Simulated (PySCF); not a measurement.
## Cost of response and excited-state runs on SMILES C=CP(C=C)C1CCCC1, C$_{9}$H$_{15}$P

Geometry:
```tsv
atom	x (Å)	y (Å)	z (Å)
C1	2.535	-2.085	0.291
C2	1.901	-0.992	0.679
P3	1.019	0.100	-0.488
C4	1.767	1.677	0.034
C5	3.037	1.825	0.378
C6	-0.570	0.267	0.499
C7	-1.274	-1.100	0.604
C8	-2.694	-0.873	0.083
C9	-2.511	0.239	-0.943
C10	-1.553	1.192	-0.237
H11	3.057	-2.728	0.984
H12	2.559	-2.382	-0.745
H13	1.884	-0.691	1.722
H14	1.109	2.536	-0.030
H15	3.714	0.986	0.419
H16	3.453	2.787	0.637
H17	-0.320	0.668	1.487
H18	-1.265	-1.487	1.623
H19	-0.763	-1.829	-0.032
H20	-3.342	-0.528	0.891
H21	-3.127	-1.777	-0.344
H22	-2.035	-0.163	-1.840
H23	-3.447	0.717	-1.226
H24	-2.100	1.809	0.479
H25	-1.046	1.856	-0.940
```

PySCF with density fitting, on 1 thread of an Arm Neoverse V2, shared host. Command: `OMP_NUM_THREADS=1 python excited_run.py task.json out`

Q: How long does this run take, and how much memory?
- excited states, PBE0/def2-SVP; Tamm-Dancoff; spin-orbit couplings; 8 states; 4 triplets; quadratic response for 4 states

A: 
```
           run          level  basis functions  wall time  peak memory (GiB)
excited states  PBE0/def2-SVP              219       63 s               0.94
```
Times from a shared host are rough.
